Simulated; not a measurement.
The first iterations of a band of AlBFH$_{5}$O (9 atoms, charge 0, multiplicity 1).

Method: RKS B3LYP-D4/def2-SVP.

| Quantity | Value |
| --- | --- |
| movable images | 9 |
| climbing image | yes |
| spring | 5.0 eV/Å² |
| optimiser | quadratic models (default) |
| start path | through a guess of the saddle point |
| force threshold | 0.05 eV/Å |
| iteration limit | 60 |
| end points | relaxed |

First end point:

```xyz
9
Properties=species:S:1:pos:R:3
B 0.125 -0.409 0.174
F -0.720 0.451 0.807
H 1.200 0.009 -0.189
H -0.475 -0.885 -0.942
O 0.212 -1.727 0.968
Al -0.817 -2.518 -0.380
H 0.010 -3.516 -1.271
H -2.333 -2.631 0.034
H -0.034 -1.611 1.896
```

Last end point:

```xyz
9
Properties=species:S:1:pos:R:3
B 0.123 -0.201 -0.462
F -0.017 -0.465 2.340
H 1.272 0.173 -0.452
H -0.785 0.547 -0.745
O -0.146 -1.497 -0.166
Al -0.945 -3.017 -0.324
H -1.152 -3.795 1.026
H -1.313 -3.503 -1.774
H 0.131 -1.080 1.654
```

| iteration | highest image above the first end (eV) | largest band force component (eV/Å) |
| --- | --- | --- |
| 1 | 3.843 | 7.398 |
| 2 | 1.941 | 3.101 |
| 3 | 1.677 | 1.654 |
| 4 | 1.623 | 1.122 |
| 5 | 1.592 | 3.062 |
| 6 | 1.464 | 0.534 |
| 7 | 1.433 | 0.822 |
| 8 | 1.403 | 0.365 |
| 9 | 1.452 | 0.699 |
| 10 | 1.461 | 0.726 |
| 11 | 1.461 | 0.422 |
| 12 | 1.484 | 0.840 |
| 13 | 1.488 | 0.766 |
| 14 | 1.495 | 0.655 |
| 15 | 1.504 | 0.395 |
| 16 | 1.511 | 0.245 |

**Question.** Does the band converge within its limit, and where does its top end?

**Answer.** It converged. It ended after 48 iterations with the highest image 1.509 eV above the first end. The profile has 2 maxima (images 2, 6) with wells between them (image 3): this band takes more than one step, which may be the mechanism or a detour left from its start path. A vibrational analysis at the climbing image gives one clearly imaginary mode, 909i cm⁻¹: a first-order saddle point. The orbitals stay closed-shell, which can raise the energy where a bond breaks towards radicals; this wasn't checked here.

Time of the run: 12 min on 2 threads of Arm Neoverse V1, with other jobs on the host, peak memory 0.16 GiB.
